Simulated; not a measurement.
Input (B3LYP-D3(BJ)/def2-TZVP):

Input:
```yaml
crystal:
  periodic: [false, false, false]
  atoms:
    - {symbol: Sn, position_ang: [0.00768170, -0.00413329, -2.02602721]}
    - {symbol: H, position_ang: [0.35191712, 0.03829934, 0.97626945]}
    - {symbol: H, position_ang: [-0.36508041, -0.00738870, 1.01379887]}
basis:
  gaussian:
    orbitals: def2-TZVP
hamiltonian:
  xc: b3lyp
  dispersion: d3bj
total_charge: 2
relax: {f_tol: 0.002, max_steps: 150}
```

Output:

```
Functional definition: B3LYP
integrals: 0.01 GiB planned
520 factors; their error is unknown
mean field: 0.12 GiB planned
mean field evaluation 1: about -5841.6600 eV, gradient 1.9e1 eV
mean field evaluation 2: about -5842.1805 eV, gradient 1.6e1 eV
mean field evaluation 4: about -5842.9670 eV, gradient 7.8e-1 eV
mean field evaluation 8: about -5843.0372 eV, gradient 1.6e-2 eV
mean field -5843.03720535 eV, -214.7276567438 hartree, gradient 6.8e-5 eV, S^2 0.000000; 0 other end points of the search recorded, 0 dependent functions left out
the calculation of the forces begins
reference -5843.03739758 eV, -214.7276638081 hartree; 11, 11 occupied and 51, 51 virtual orbitals, 520 factors
relax step   1: F+E_penalty+E_count = -5843.08474100 eV  Δ(F+E_penalty+E_count) = +0.000e0 eV  max|allowed force component| = 1.744e0 eV/Å  Δτ_max = 0.0000 Å  (27 SCF iters, accepted)
these checks for a lower state are left out or cut short: starts, cluster_reference, orbital_swaps, neighbouring_geometries, increment
integrals: 0.01 GiB planned
520 factors; their error is unknown
mean field: 0.13 GiB planned
mean field evaluation 16: about -5843.0874 eV, gradient 2.8e-2 eV
mean field -5843.15732206 eV, -214.7320709513 hartree, gradient 1.1e-5 eV, S^2 0.000000; 0 other end points of the search recorded, 0 dependent functions left out
the calculation of the forces begins
reference -5843.15751016 eV, -214.7320778640 hartree; 11, 11 occupied and 51, 51 virtual orbitals, 520 factors
relax step   2: F+E_penalty+E_count = -5843.20880573 eV  Δ(F+E_penalty+E_count) = -1.241e-1 eV  max|allowed force component| = 4.543e-1 eV/Å  Δτ_max = 0.1199 Å  (29 SCF iters, accepted)
these checks for a lower state are left out or cut short: starts, cluster_reference, orbital_swaps, neighbouring_geometries, increment
integrals: 0.01 GiB planned
520 factors; their error is unknown
mean field: 0.13 GiB planned
mean field -5843.18241921 eV, -214.7329932545 hartree, gradient 1.0e-5 eV, S^2 0.000000; 0 other end points of the search recorded, 0 dependent functions left out
the calculation of the forces begins
reference -5843.18260631 eV, -214.7330001304 hartree; 11, 11 occupied and 51, 51 virtual orbitals, 520 factors
relax step   3: F+E_penalty+E_count = -5843.23492242 eV  Δ(F+E_penalty+E_count) = -2.612e-2 eV  max|allowed force component| = 4.355e-1 eV/Å  Δτ_max = 0.0370 Å  (23 SCF iters, accepted)
these checks for a lower state are left out or cut short: starts, cluster_reference, orbital_swaps, neighbouring_geometries, increment
integrals: 0.01 GiB planned
520 factors; their error is unknown
mean field: 0.13 GiB planned
mean field evaluation 32: about -5843.2001 eV, gradient 4.7e-2 eV
mean field -5843.27005827 eV, -214.7362139307 hartree, gradient 8.1e-6 eV, S^2 0.000000; 0 other end points of the search recorded, 0 dependent functions left out
the calculation of the forces begins
reference -5843.27024087 eV, -214.7362206412 hartree; 11, 11 occupied and 51, 51 virtual orbitals, 520 factors
relax step   4: F+E_penalty+E_count = -5843.32593683 eV  Δ(F+E_penalty+E_count) = -9.101e-2 eV  max|allowed force component| = 1.125e-1 eV/Å  Δτ_max = 0.1936 Å  (22 SCF iters, accepted)
these checks for a lower state are left out or cut short: starts, cluster_reference, orbital_swaps, neighbouring_geometries, increment
integrals: 0.01 GiB planned
520 factors; their error is unknown
mean field: 0.13 GiB planned
mean field -5843.26979713 eV, -214.7362043339 hartree, gradient 1.2e-5 eV, S^2 0.000000; 0 other end points of the search recorded, 0 dependent functions left out
the calculation of the forces begins
reference -5843.26997746 eV, -214.7362109609 hartree; 11, 11 occupied and 51, 51 virtual orbitals, 520 factors
relax step   5: F+E_penalty+E_count = -5843.32599233 eV  Δ(F+E_penalty+E_count) = -5.550e-5 eV  max|allowed force component| = 1.262e-1 eV/Å  Δτ_max = 0.0655 Å  (23 SCF iters, accepted)
these checks for a lower state are left out or cut short: starts, cluster_reference, orbital_swaps, neighbouring_geometries, increment
integrals: 0.01 GiB planned
520 factors; their error is unknown
mean field: 0.13 GiB planned
mean field -5843.27298828 eV, -214.7363216066 hartree, gradient 1.2e-5 eV, S^2 0.000000; 0 other end points of the search recorded, 0 dependent functions left out
the calculation of the forces begins
reference -5843.27316974 eV, -214.7363282751 hartree; 11, 11 occupied and 51, 51 virtual orbitals, 520 factors
relax step   6: F+E_penalty+E_count = -5843.32901863 eV  Δ(F+E_penalty+E_count) = -3.026e-3 eV  max|allowed force component| = 1.649e-2 eV/Å  Δτ_max = 0.0312 Å  (24 SCF iters, accepted)
these checks for a lower state are left out or cut short: starts, cluster_reference, orbital_swaps, neighbouring_geometries, increment
integrals: 0.01 GiB planned
520 factors; their error is unknown
mean field: 0.13 GiB planned
mean field -5843.27298159 eV, -214.7363213609 hartree, gradient 5.4e-5 eV, S^2 0.000000; 0 other end points of the search recorded, 0 dependent functions left out
the calculation of the forces begins
reference -5843.27316307 eV, -214.7363280302 hartree; 11, 11 occupied and 51, 51 virtual orbitals, 520 factors
relax step   7: F+E_penalty+E_count = -5843.32902562 eV  Δ(F+E_penalty+E_count) = -6.996e-6 eV  max|allowed force component| = 1.045e-3 eV/Å  Δτ_max = 0.0015 Å  (22 SCF iters, accepted)
integrals: 0.01 GiB planned
520 factors; their error is unknown
mean field: 0.13 GiB planned
mean field evaluation 64: about -5843.1977 eV, gradient 1.5e0 eV
mean field -5843.27298159 eV, -214.7363213609 hartree, gradient 5.4e-5 eV, S^2 0.000000; 1 other end points of the search recorded, 0 dependent functions left out
the calculation of the forces begins
reference -5843.27316307 eV, -214.7363280302 hartree; 11, 11 occupied and 51, 51 virtual orbitals, 520 factors
Total energy: -5843.32920710 eV, -214.7383876102 hartree
Atom 0 at     0.001519    -0.001919    -1.641598 Å, force     0.000057     0.000004     0.000031 eV/Å
Atom 1 at     0.383005     0.039120     0.803666 Å, force    -0.001045    -0.000068    -0.000198 eV/Å
Atom 2 at    -0.390005    -0.010423     0.801973 Å, force     0.000988     0.000064     0.000167 eV/Å
Dipole moment:    -0.000572     0.002032     0.304859 e Å
```
